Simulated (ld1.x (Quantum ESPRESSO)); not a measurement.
**revPBE ultrasoft dataset for tungsten (W), scalar-relativistic all-electron reference.**

ld1.x (Quantum ESPRESSO) 7.5 was run on this input:

```
&input
   title='W', zed=74., rel=1, dft='REVPBE', iswitch=3,
   config='[Xe] 4f14 5d4 6s2 6p0',
   nld=3, rlderiv=3.10, eminld=-8.0, emaxld=5.0, deld=0.04
 /
 &inputp
   pseudotype=3, tm=.true., lloc=-2, rcloc=2.45,
   nlcc=.true.,
   which_augfun='PSQ', rmatch_augfun=1.25,
   file_pseudopw='W.UPF', file_wfcaegen='ae.wfc', file_wfcncgen='nc.wfc', file_beta='beta', file_chi='chi', file_wfcusgen='us.wfc'
 /
6
5S  1  0   2.00   0.00  1.35  1.60  0.0
6S  2  0   2.00   0.00  1.35  1.60  0.0
5P  2  1   6.00   0.00  1.75  2.20  0.0
6P  3  1   0.00   0.00  1.75  2.20  0.0
5D  3  2   4.00   0.00  2.25  2.85  0.0
5D  3  2   0.00   2.55  2.25  2.85  0.0
 &test
   configts(1)='5s2 5p6 5d4 6s2 6p0'
 /
```

Command:

```bash
ld1.x < W.in > W.out
```

Resulting log (shortened: banner, matrices, multipoles, cross overlaps and the repeated all-electron block are left out):

```
[... start of the log left out ...]
     s(5D/5D) =  1.000000  <r> =   2.0736  <r2> =    5.2806  r(max) =   1.4858
     s(6S/6S) =  1.000000  <r> =   3.1780  <r2> =   11.5567  r(max) =   2.6736
     s(6P/6P) =  1.000000  <r> =   4.9410  <r2> =   28.8921  r(max) =   3.7469

     ------------------------ End of All-electron run ------------------------

     --------------------- Generating US pseudopotential ---------------------

      Generating local potential from pseudized AE potential:
      Matching radius rcloc =   2.4500
      Enforcing V''(0)=0 (lloc=-2)

      Local pseudo, rcloc= 2.450 Estimated cut-off energy=     5.43 Ry

      Computing core charge for nlcc:

       r > 0.85 : true rho core
       r < 0.85 : rho core = a sin(br)/r    a=  37.09  b=   3.13

      Integrated core pseudo-charge :  13.88
      Wfc-us  5S rcutus= 1.601  Estimated cut-off energy=    21.19 Ry
      Wfc-us  6S rcutus= 1.601  Estimated cut-off energy=    41.79 Ry
      Wfc-us  5P rcutus= 2.217  Estimated cut-off energy=    17.78 Ry
      Wfc-us  6P rcutus= 2.217  Estimated cut-off energy=    33.25 Ry
      Wfc-us  5D rcutus= 2.846  Estimated cut-off energy=    14.47 Ry
      Wfc-us  5D rcutus= 2.846  Estimated cut-off energy=    14.01 Ry

     Q pseudized with Bessel functions
     Expected ecutrho=     232.6282 due to l1=  2   l2=  2

 %%%%%%%%%%%%%%%%%%%%%%%%%%%%%%%%%%%%%%%%%%%%%%%%%%%%%%%%%%%%%%%%%%%%%%%%%%%%%%
     Error in routine chargeps (1):
     negative rho
 %%%%%%%%%%%%%%%%%%%%%%%%%%%%%%%%%%%%%%%%%%%%%%%%%%%%%%%%%%%%%%%%%%%%%%%%%%%%%%

     stopping ...
```

The run stopped because the spherical valence density built from the smooth waves and the augmentation charge turned negative at some radius.

The run took about 0.7 s on one core of a shared server CPU.
